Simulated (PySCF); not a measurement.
Positional isomers: azulene boryl. All species are isolated molecules in the gas phase. One relaxed conformer stands for each flexible species; it need not be the lowest. Strings in code marks are SMILES.

The four lowest singlet excitations (Tamm–Dancoff). All values below come from PBE-D3(BJ)/def2-TZVP // PBE0-D3(BJ)/def2-SVP in PySCF. Excitations are Tamm–Dancoff values on a coarser integration grid. The basis has no diffuse functions, so Rydberg states are missing or too high.

| state | energy (eV) | wavelength (nm) | oscillator strength |
|---|---|---|---|
| S1 | 2.50 | 496 | 0.003 |
| S2 | 3.39 | 366 | 0.045 |
| S3 | 4.02 | 308 | 0.000 |
| S4 | 4.11 | 302 | 0.024 |

**Question.** Identify which member gives these states.
A) `Bc1ccc2cccc-2cc1`
B) `Bc1cc2cccccc-2c1`
C) `Bc1ccccc2cccc1-2`
D) `Bc1ccc2cccccc1-2`

**Answer.** D, `Bc1ccc2cccccc1-2`
